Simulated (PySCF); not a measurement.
Ga(H)(Me)2(OH2) (C₂H₉GaO), SMILES O.[CH3][GaH][CH3] (of its parts, which are bonded in the computed structure), neutral, multiplicity 1.

Geometry: PBE-D3(BJ)/def2-SVP. The structure was generated by enumeration; whether it is a known compound was not checked.

All values below come from PBE-D3(BJ)/def2-SVP (PySCF 2.14.0).

Frequencies are harmonic and unscaled.

Question: Give all harmonic wavenumbers and intensities. (The exact figures need the calculation; the answer reports its results.)

Answer: 
```tsv
mode	ν (cm⁻¹)	IR (km/mol)	moving atoms (share of kinetic energy)
1	69	0.3	H 97 %
2	87	7.6	H 95 %
3	98	43.8	H 94 %
4	120	9.0	O 36 %, H 29 %, C 27 %, Ga 8 %
5	128	0.5	C 35 %, H 31 %, O 18 %, Ga 16 %
6	143	3.8	C 44 %, H 36 %, Ga 19 %
7	253	26.8	O 75 %, Ga 20 %
8	390	147.1	H 97 %
9	445	164.1	H 87 %, O 10 %
10	519	29.8	C 57 %, H 34 %, Ga 8 %
11	524	44.9	H 79 %, C 17 %
12	558	21.6	C 54 %, H 27 %, Ga 19 %
13	611	16.8	H 88 %
14	644	29.8	H 81 %, C 15 %
15	719	89.2	H 78 %, C 18 %
16	734	91.3	H 82 %, C 16 %
17	742	73.9	H 78 %, C 19 %
18	1165	12.3	H 80 %, C 20 %
19	1168	3.3	H 81 %, C 19 %
20	1379	1.3	H 95 %
21	1382	0.0	H 95 %
22	1388	2.7	H 95 %
23	1391	1.2	H 96 %
24	1575	52.2	H 93 %
25	1810	281.3	H 99 %
26	2957	13.0	H 97 %
27	2968	9.2	H 97 %
28	3051	10.7	H 91 %, C 9 %
29	3055	17.1	H 91 %, C 9 %
30	3062	12.5	H 91 %, C 9 %
31	3076	12.2	H 91 %, C 9 %
32	3669	41.4	H 96 %
33	3765	88.9	H 93 %
```
